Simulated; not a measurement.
Results of a calculation; reference values are marked as such.
Exchange energies: the exact (Fock) value of the Kohn-Sham orbitals and density-functional approximations, in hartree. Species: Ag [Kr] 4d10 5s1; Tl+ [Hg]; Cr [Ar] 3d5 4s1; Kr3+ [Ar] 3d10 4s2 4p3. Level of theory: non-relativistic Kohn-Sham, PBE, spin-polarised, spherical densities, point nucleus (a radial shooting solver on a logarithmic mesh with Libxc functionals). Every spin shell is full or empty, so the densities are truly spherical. Functionals are evaluated on that one density, not self-consistently.

functional        Ag       Tl+        Cr      Kr3+
exact       -143.872  -351.880  -47.6304  -92.7511
LDA          -136.78   -338.62   -44.570   -87.610
B88          -143.98   -352.14   -47.793   -92.833
B86b         -143.94   -351.92   -47.815   -92.831
EV93         -143.57   -350.10   -48.018   -92.793
APBE         -144.41   -352.77   -48.024   -93.167
TPSS         -143.56   -350.40   -47.809   -92.673
revTPSS      -142.63   -348.74   -47.458   -92.021
MS2          -143.11   -349.57   -47.678   -92.369
TASK         -140.63   -345.54   -46.383   -90.516
MVS          -144.01   -352.17   -47.683   -92.800

Run times: 4 timed runs behind this took 0.25 to 0.43 s of wall time each, on one thread (processor not recorded).
